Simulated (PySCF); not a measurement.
This PySCF input asks for the NMR shieldings of `InChI=1S/C5H7BrSi/c1-4-5(6)2-3-7-4/h2-3H,7H2,1H3`; the geometry comes from GFN2-xTB.

```python
import basis_set_exchange as bse
import numpy as np
from pyscf import gto, dft
from pyscf.prop import nmr

atoms = """
C     2.079146   -0.146413   -0.045738
C     0.601516   -0.006248   -0.005879
C    -0.084259    1.108573    0.269262
Br    0.718203    2.799272    0.678338
C    -1.538313    1.047009    0.260975
C    -2.063124   -0.148315   -0.028297
Si   -0.672031   -1.379899   -0.336409
H     2.397005   -0.479515   -1.033635
H     2.579674    0.793470    0.183817
H     2.402944   -0.899727    0.672348
H    -2.107315    1.938571    0.481478
H    -3.126328   -0.313255   -0.062808
H    -0.599912   -1.865669   -1.712833
H    -0.587885   -2.448326    0.657214
"""
names = dict.fromkeys(["C", "Br", "Si", "H"], "pcSseg-1")
basis = {el: gto.basis.parse(bse.get_basis(n, elements=[el], fmt="nwchem")) for el, n in names.items()}
mol = gto.M(atom=atoms, basis=basis, charge=0, verbose=0)
mf = dft.RKS(mol, xc="PBE0")
mf.grids.level = 2
mf.grids.alignment = dft.numint.BLKSIZE   # the property module wants whole blocks of grid points
mf.conv_tol = 1e-9
mf.kernel()

calc = nmr.RKS(mf)   # GIAO
C = mf.mo_coeff
Co = C[:, mf.mo_occ > 0]
resp = mf.gen_response(singlet=True, hermi=2)
def vind(x):   # induced exchange potential for any number of trial vectors
    d = np.einsum("pi,xij,qj->xpq", C, 2 * x.reshape(-1, C.shape[1], Co.shape[1]), Co, optimize=True)
    return np.einsum("xpq,pi,qj->xij", resp(d - d.transpose(0, 2, 1)), C, Co, optimize=True).ravel()
mo1, _ = nmr.rhf.solve_mo1(calc, with_cphf=vind)
sigma = calc.kernel(mo1)
for i, s in enumerate(sigma):   # ppm
    w = np.linalg.eigvalsh((s + s.T) / 2)
    print("%2d %-2s iso %8.1f  s11 %8.1f  s22 %8.1f  s33 %8.1f" % (i, mol.atom_pure_symbol(i), w.mean(), *w))
```

Problem. What does it print?

Solution. 
```
 0 C  iso    165.7  s11    150.9  s22    163.0  s33    183.2
 1 C  iso     40.7  s11    -54.5  s22     18.5  s33    158.1
 2 C  iso     36.4  s11    -55.6  s22     74.6  s33     90.2
 3 Br iso   2073.4  s11   1432.6  s22   2003.7  s33   2783.9
 4 C  iso     25.4  s11    -88.0  s22     49.3  s33    114.8
 5 C  iso     57.2  s11    -50.4  s22     50.0  s33    172.0
 6 Si iso    395.6  s11    342.3  s22    394.9  s33    449.7
 7 H  iso     29.6  s11     25.0  s22     27.6  s33     36.2
 8 H  iso     29.0  s11     23.1  s22     31.1  s33     32.7
 9 H  iso     29.6  s11     25.0  s22     27.6  s33     36.2
10 H  iso     24.7  s11     21.8  s22     23.0  s33     29.2
11 H  iso     25.6  s11     25.0  s22     25.1  s33     26.8
12 H  iso     27.1  s11     23.9  s22     25.1  s33     32.4
13 H  iso     27.1  s11     23.9  s22     25.1  s33     32.4
```

These numbers come from an equivalent density-fitted implementation of the same equations, which agrees with the script to about 0.01 ppm for H and up to a few tenths of a ppm for heavy atoms, so last digits may differ.

Relativistic effects, spin–orbit coupling among them, are left out; they matter for Br and for the light atoms bonded to it.

Size and cost of the density-fitted run: 185 basis functions, 60 s wall time on 1 thread of an Arm Neoverse N1, shared host; peak memory 0.82 GiB.
